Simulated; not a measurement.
Gas-phase electronic energies from the program, PBE0-D4/def2-TZVP geometries. CBS: MP2 limit from def2 TZ/QZ plus the TZ coupled-cluster correction, frozen cores. Functionals use def2-TZVPP. Elements past krypton have def2 core potentials. For I, Zr outer-core shells are correlated without core-valence functions, which leaves a few kJ/mol of doubt a bond. One conformer a species, not always the lowest.

Consider the ligand exchange at a Zr–I bond: `[F][Zr]([F])([I])[I]` + dimethylamine → `C[N](C)[Zr]([F])([F])[I]` + HI.

```csv
level,ΔE (kcal/mol)
ωB97X-V,13.6
PBE,15.0
revPBE,15.7
CCSD(T)/def2-SVP,8.5
```

(1) What does CCSD(T)/CBS give? (An estimate is asked.)

Largest T1 diagnostic among the species: 0.015.

Answers

(1) Computed: +14.1 kcal/mol. The listed levels differ from it by -0.5, 0.9, 1.6, -5.6 kcal/mol.

In def2-TZVPP, CCSD(T) changes the Hartree–Fock value by −6.1 kcal/mol (the triples alone add −0.2 kcal/mol) and MP2 changes it by −4.8 kcal/mol. At CCSD(T), def2-SVP lies −5.6 kcal/mol from the extrapolated value and def2-TZVPP −1.3 kcal/mol. Leaving LDA and LC-ωPBE aside and taking each functional with its dispersion term where it has one, the values, not all of them listed here, spread over 3.8 kcal/mol, from BLYP-D4 to PBE-QIDH. LDA lies −2.1 kcal/mol from PBE without D4.

CCSD(T)/CBS has its own doubt, a few kJ/mol and more with outer-core shells, so smaller differences from it don't rank the levels.

Wall times of runs on species here (2 to 13 atoms): BLYP-D4/def2-TZVPP single point (4 runs), 0.3 to 5.5 s each on 2 to 4 threads, plus one NVIDIA H100 GPU for one of the runs; PBE0-D4/def2-TZVP vibrational analysis (4 runs), 3.6 s to 3.8 min each on 2 to 4 threads, plus one NVIDIA H100 GPU for one of the runs. They ran on AMD EPYC 7R13 or Intel Xeon 6975P-C (where recorded). Some hosts and some GPUs were shared, so the times are rough. The program was a development build.
